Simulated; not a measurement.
Reactions of ClGaH$_{4}$OSSi (`S[SiH](Cl)[O][GaH2]`).

Program: an electronic-structure code. Geometries: PBE0-D4/def2-TZVP. ΔE: electronic, gas phase. CCSD(T)/CBS adds triple-zeta CCSD(T) − MP2 to the extrapolated MP2 energy (def2 sets, frozen cores). This one scheme is used for every species, atoms too. DFT in def2-TZVPP. No spin–orbit coupling; open shells (•) take unrestricted orbitals. Spin–orbit coupling would lower the free atoms: a little for Cl, O, S, Si; clearly for Ga. Bonds to Ga are less sure, by a few kJ/mol each and by 10 to 20 or more in all where they break to atoms, as the def2 sets lack core-valence functions. Scalar relativity is left out up to krypton. One conformer a species, not always the lowest.

```json
{"reaction": "`S[SiH](Cl)[O][GaH2]` → Cl• + Ga• + 4 H• + O• + S• + Si•", "CCSD(T)/CBS(def2) (kcal/mol)": "677.8"}
{"reaction": "`S[SiH](Cl)[O][GaH2]` + silanol → `[SiH3]O[SiH](S)Cl` + `[OH][GaH2]`", "CCSD(T)/CBS(def2) (kcal/mol)": "1.4"}
{"reaction": "`S[SiH](Cl)[O][GaH2]` + H₂ → `S[SiH2]Cl` + `[OH][GaH2]`", "CCSD(T)/CBS(def2) (kcal/mol)": "26.7"}
{"reaction": "`S[SiH](Cl)[O][GaH2]` + H₂O → `O[SiH](S)Cl` + `[OH][GaH2]`", "CCSD(T)/CBS(def2) (kcal/mol)": "?"}
{"reaction": "`S[SiH](Cl)[O][GaH2]` + CH₃NH₂ → `C[NH][GaH2]` + `O[SiH](S)Cl`", "CCSD(T)/CBS(def2) (kcal/mol)": "8.3"}
{"reaction": "`S[SiH](Cl)[O][GaH2]` + `F[SiH2]N[SiH3]` → `F[SiH2][N]([SiH3])[GaH2]` + `O[SiH](S)Cl`", "CCSD(T)/CBS(def2) (kcal/mol)": "?"}
{"reaction": "`S[SiH](Cl)[O][GaH2]` + `CCN` → `CC[NH][GaH2]` + `O[SiH](S)Cl`", "CCSD(T)/CBS(def2) (kcal/mol)": "7.8"}
{"reaction": "`S[SiH](Cl)[O][GaH2]` + `BO` → `BO[SiH](S)Cl` + `[OH][GaH2]`", "CCSD(T)/CBS(def2) (kcal/mol)": "8.6"}
{"reaction": "`S[SiH](Cl)[O][GaH2]` → `[O][GaH2]`• + `S[SiH]Cl`•", "CCSD(T)/CBS(def2) (kcal/mol)": "137.3"}
{"reaction": "`S[SiH](Cl)[O][GaH2]` + `[CH3][AlH][Cl]` → `[CH3][Al]([Cl])[GaH2]` + `O[SiH](S)Cl`", "CCSD(T)/CBS(def2) (kcal/mol)": "?"}
```

(1) Fill in the missing values. (An estimate is asked.)

Largest T1 diagnostic: 0.019, for `[O][GaH2]`•.

## Answers

(1) The calculation gave: `S[SiH](Cl)[O][GaH2]` + H₂O → `O[SiH](S)Cl` + `[OH][GaH2]`: +6.4 kcal/mol; `S[SiH](Cl)[O][GaH2]` + `F[SiH2]N[SiH3]` → `F[SiH2][N]([SiH3])[GaH2]` + `O[SiH](S)Cl`: +6.4 kcal/mol; `S[SiH](Cl)[O][GaH2]` + `[CH3][AlH][Cl]` → `[CH3][Al]([Cl])[GaH2]` + `O[SiH](S)Cl`: +16.4 kcal/mol.

Wall-clock times of runs on species here (2 to 12 atoms): PBE0-D4/def2-TZVPP single point (20 runs), 0.05 to 13 s each on 2 to 4 threads, plus one NVIDIA H100 GPU for one of the runs; PBE0-D4/def2-TZVP relaxation (20 runs), 0.15 s to 4.2 min each on 2 to 4 threads, plus one NVIDIA H100 GPU for 3 of the runs; CCSD(T)/def2-TZVPP single point (20 runs), 0.1 s to 4 min each on 2 to 4 threads, plus one NVIDIA H100 GPU for 3 of the runs; PBE0-D4/def2-TZVP vibrational analysis (17 runs), 0.15 s to 5.7 min each on 2 to 4 threads, plus one NVIDIA H100 GPU for 2 of the runs. They ran on various AMD EPYC, Arm Neoverse and Intel Xeon processors (where recorded). Some hosts and some GPUs were shared, and the program was a development build.
